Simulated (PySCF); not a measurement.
Compound: C₂H₈BNO.
Atom-mapped SMILES: `[BH2-:1]1[CH2:2][O:3][CH2:4][NH2+:5]1` (hydrogens: H6, H7 on B1; H8, H9 on C2; H10, H11 on C4; H12, H13 on N5)

Method: PBE0-D3(BJ)/def2-SVP geometry optimisation, gas phase (PySCF).

(1) List the bond lengths, angles and torsions at this level.

Answers

(1) 
```csv
bond,length (pm)
B1–C2,164.1
C2–O3,144.7
O3–C4,136.1
C4–N5,148.7
B1–N5,164.8
"B1–H6, B1–H7",122.4
"C2–H8, C2–H9",110.3
"C4–H10, C4–H11",110.6
"N5–H12, N5–H13",102.0
```

Bonds in one row agree within 1 pm and their mean is given. A selection of angles:
```csv
angle,degrees
C2–B1–N5,97.5
C2–B1–H6,114.8
N5–B1–H6,106.6
H6–B1–H7,113.1
B1–C2–O3,105.9
B1–C2–H8,115.2
B1–C2–H9,113.4
O3–C2–H8,106.2
O3–C2–H9,108.2
H8–C2–H9,107.5
C2–O3–C4,107.3
O3–C4–N5,105.8
O3–C4–H10,110.0
O3–C4–H11,113.7
N5–C4–H10,112.0
N5–C4–H11,105.9
H10–C4–H11,109.5
C4–N5–H12,113.4
C4–N5–H13,110.1
B1–N5–C4,103.3
B1–N5–H12,112.4
B1–N5–H13,109.3
H12–N5–H13,108.2
```

Torsions: N5–B1–C2–O3 -7° (synperiplanar); B1–C2–O3–C4 34° (synclinal); C2–O3–C4–N5 -48° (synclinal); O3–C4–N5–B1 40° (synclinal); C2–B1–N5–C4 -18° (synperiplanar). The mirror-image conformer, all signs reversed, is as good.

B1 (four-coordinate boron) is distorted tetrahedral (angles from 97.5° to 115.8°). The C–O distances run from 1.361 Å (O3–C4, drawn single) to 1.447 Å (C2–O3, drawn single), a spread of 0.086 Å. The 5-membered ring B1–C2–O3–C4–N5 has internal angles of 97.5° to 107.3°; it is puckered, 0.18 Å rms from its mean plane, widest ring torsion 48°. N5 (nitrogen bonded to B, C and 2 H) is distorted tetrahedral (angles from 103.3° to 113.4°).

Point group: C1 (no symmetry element, even within 0.4 Å). No frequency check. The numbers are those of one conformer.

Cost: the PBE0-D3(BJ)/def2-SVP geometry optimisation behind this (13 atoms in its input) took 46 s of wall time on one thread of Arm Neoverse V1, with a peak memory of 0.46 GiB. The host was shared, so the time is rough.
